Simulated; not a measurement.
Gas-phase electronic energies from the program, PBE0-D4/def2-TZVP geometries. CCSD(T)/CBS is the MP2 limit (def2-TZVPP, def2-QZVPP) plus CCSD(T) − MP2 in def2-TZVPP, frozen cores. This one scheme is used for every species. Double bonds are as drawn, so ΔE can hold a change between cis and trans. Functionals use def2-TZVPP. B3LYP here is the variant with VWN-RPA as its local correlation; programs differ in this. For Br outer-core shells are correlated without core-valence functions, which leaves a few kJ/mol of doubt a bond. Scalar relativity is left out up to krypton. Each species was taken in one conformer, which may not be the lowest.

`FC/C=C/Br` + SiH₄ → `[SiH3]/C=C/Br` + `CF`  (formal exchange of groups at a C–C bond)

`FC/C=C/Br`:

Cartesian coordinates in Å:
```
F -0.893 -0.245 1.997
C -0.884 0.313 0.728
C -0.009 -0.481 -0.175
C 1.032 0.061 -0.784
Br 2.144 -0.875 -1.969
H -1.918 0.311 0.369
H -0.537 1.346 0.812
H -0.262 -1.525 -0.324
H 1.327 1.095 -0.655
```

SiH₄:

Z-matrix (Å, degrees):
```
Si
H 1 1.485
H 1 1.485 2 109.5
H 1 1.485 2 109.5 3 -120.0
H 1 1.485 2 109.5 3 120.0
```

`[SiH3]/C=C/Br`:

Z-matrix (Å, degrees):
```
Si
C 1 1.861
H 1 1.487 2 110.4
H 1 1.486 2 108.7 3 120.3
H 1 1.487 2 110.4 3 -119.4
C 2 1.324 1 121.1 3 -120.3
H 2 1.087 1 120.0 3 59.7
Br 6 1.886 2 124.0 1 -180.0
H 6 1.083 2 124.4 1 -0.0
```

`CF`:

```xyz
5

C     0.049    0.028   -0.023
F    -1.051   -0.608    0.507
H    -0.224    1.053   -0.286
H     0.376   -0.509   -0.917
H     0.850    0.036    0.719
```

Problem. Is it downhill or uphill in electronic energy at CCSD(T)/CBS, and by how much? (An estimate is asked.)

Solution. The calculation gave: Downhill: ΔE = -30.1 kJ/mol.

Problem. What do these levels give: B3LYP, MP2/def2-TZVPP, SCS-MP2/def2-TZVPP, HF/def2-QZVPP, MP2/def2-QZVPP, MP2/CBS(def2)? (Estimate.)

Solution. The calculation gave: B3LYP -26.7, MP2/def2-TZVPP -30.7, SCS-MP2/def2-TZVPP -28.8, HF/def2-QZVPP -26.2, MP2/def2-QZVPP -32.6, MP2/CBS(def2) -33.8 kJ/mol.

Largest T1 diagnostic among the species: 0.011.

Wall times of runs on species here (5 to 9 atoms): PBE0-D4/def2-TZVPP single point (4 runs), 0.45 to 4.4 s each on 2 to 4 threads; PBE0-D4/def2-TZVP vibrational analysis (3 runs), 7.5 s to 1.9 min each on 2 to 4 threads; PBE0-D4/def2-TZVP relaxation (4 runs), 2 to 31 s each on 2 to 4 threads; CCSD(T)/def2-QZVPP single point (2 runs), 12 to 16 s each on 2 threads; MP2/def2-QZVPP single point (2 runs), 19 to 30 s each on 4 threads; CCSD(T)/def2-TZVPP single point (4 runs), 1 s to 2.8 min each on 2 to 4 threads. They ran on AMD EPYC 7B13 or Arm Neoverse N1 (where recorded). Some hosts were shared, and the program was a development build.
